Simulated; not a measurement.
The strontium ion Sr14+, 24 electrons, occupied as [He] 2s2 2p5 3s2 3p6 3d7 (not the ground configuration). Calculated with a radial shooting solver on a logarithmic mesh with Libxc functionals: scalar-relativistic Kohn-Sham, PBEsol, spin-polarised, spherical densities, finite nucleus; open shells are filled with parallel spins first (spin-orbit coupling, left out, can overturn this in heavy ions); Fermi nuclear charge, rms radius 4.224 fm.

Unscreened Slater integrals over Kohn-Sham orbitals (hartree). They are taken over the spin-up orbitals.

F0(3d,3d): 2.1159
F2(3d,3d): 1.0584
F4(3d,3d): 0.67612
F0(3d,3p): 2.0163
F2(3d,3p): 0.97728
G1(3d,3p): 1.1193
G3(3d,3p): 0.72064
F0(3d,3s): 2.0045
G2(3d,3s): 0.84761
F0(3p,3p): 1.9574
F2(3p,3p): 0.98841
F0(3p,3s): 1.9460
G1(3p,3s): 1.2811
F0(3s,3s): 1.9382

Derived for the open shells (J is the average intra-shell exchange parameter used in DFT+U). 3d: Racah B = F2/49 - 5 F4/441 = 0.01393 hartree, C = 35 F4/441 = 0.05366 hartree, C/B = 3.85, F4/F2 = 0.639, J = (F2 + F4)/14 = 0.1239 hartree.

The run behind this took 0.16 s of wall time on one thread (processor not recorded).
